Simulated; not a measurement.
All-electron atom: Ra53+ in [Ar] 3d10 4s2 4p5 (the NIST ground configuration). Calculated with a radial shooting solver on a logarithmic mesh with Libxc functionals: scalar-relativistic Kohn-Sham, SCAN, spin-polarised, spherical densities, finite nucleus; open shells are filled with parallel spins first (spin-orbit coupling, left out, can overturn this in heavy ions); meta-GGA in the generalised Kohn-Sham scheme; Fermi nuclear charge, rms radius 5.7211 fm.

Normalised radial functions P(r) = r R(r), r in bohr:

r,3d up,4s up,4p up
0.0007237,0.0000,0.2322,0.0063
0.001029,0.0001,0.2947,0.0112
0.001475,0.0002,0.3701,0.0200
0.002097,0.0006,0.4521,0.0351
0.003006,0.0016,0.5361,0.0623
0.004309,0.0042,0.6019,0.1092
0.006127,0.0105,0.6181,0.1856
0.008781,0.0268,0.5380,0.3096
0.01249,0.0653,0.3134,0.4858
0.0179,0.1568,-0.0919,0.7104
0.02545,0.3496,-0.5868,0.9030
0.03648,0.7316,-0.9315,0.9011
0.05228,1.3604,-0.6927,0.4597
0.07434,2.1321,0.2759,-0.4442
0.1066,2.7001,1.2817,-1.2681
0.1515,2.5229,0.8673,-0.8869
0.2172,1.5428,-1.0884,0.8928
0.3088,0.5391,-2.1777,2.0980
0.4426,0.0813,-1.2407,1.3708
0.6344,0.0037,-0.2258,0.2985
0.902,0.0000,-0.0106,0.0178

3d up: eigenvalue -5910.6 eV, 0 radial nodes, <r> = 0.143 bohr, 90 % of the charge inside 0.220 bohr. 4s up: eigenvalue -3590.5 eV, 3 radial nodes at r = 0.0167, 0.0684, 0.181 bohr, <r> = 0.311 bohr, 90 % of the charge inside 0.439 bohr. 4p up: eigenvalue -3269.8 eV, 2 radial nodes at r = 0.0635, 0.185 bohr, <r> = 0.323 bohr, 90 % of the charge inside 0.460 bohr.

Run time: the calculation behind this took 0.16 s (wall time) on one thread (processor not recorded).
